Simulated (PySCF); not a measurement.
All values below come from B3LYP-D3(BJ)/def2-TZVP in PySCF. Gas-phase values, no solvent. One relaxed conformer stands for a flexible species; it need not be the lowest. B3LYP has the VWN-RPA correlation part, as in Gaussian. Excitations are Tamm–Dancoff values on a coarser integration grid. The basis has no diffuse functions, so Rydberg states are missing or too high.

Reference species (SMILES): `B=BCO` (neutral, multiplicity 1).

The HOMO–LUMO gap is 1.60 eV and the HOMO is -5.61 eV. The S1 excitation (TDA) is 0.08 eV.

After one change: the HOMO–LUMO gap rises by 4.11 eV; the HOMO drops by 1.12 eV; the S1 excitation (TDA) increases by 4.45 eV.

What was changed between the two runs? The new species is one of these.
A. `CBB=O`
B. `BCB=O`
C. `OC1BB1`
D. `BBC=O`

C, `OC1BB1`
